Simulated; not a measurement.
Question: Isoelectronic series with 10 electrons, each ion in its NIST ground configuration. Calculated with a radial shooting solver on a logarithmic mesh with Libxc functionals: scalar-relativistic Kohn-Sham, r2SCAN, spin-polarised, spherical densities, finite nucleus; meta-GGA in the generalised Kohn-Sham scheme; Fermi nuclear charge, rms radius of each element as measured or else 0.836 A^(1/3) + 0.57 fm. Total energies (hartree) and orbital eigenvalues (hartree):

ion,configuration,E (hartree),2p,2s
In39+,[Ne],-4515.04839,-224.4466,-239.2529
La47+,[Ne],-6254.6483,-320.0469,-342.4186
Tb55+,[Ne],-8317.6445,-433.6456,-467.4982
Ta63+,[Ne],-10730.7555,-565.9389,-617.0572
Ac79+,[Ne],-16760.2198,-890.0157,-1004.934
Bk87+,[Ne],-20487.8299,-1083.852,-1254.936
Db95+,[Ne],-24802.3578,-1300.520,-1554.611

Estimate the row of Tl71+ ([Ne]).

Answer: E (hartree) -13529.3405; 2p -717.7447; 2s -794.5966.

Cost: 8 timed runs behind this took 0.05 to 0.06 s of wall time each (median 0.06 s), on one thread (processor not recorded).
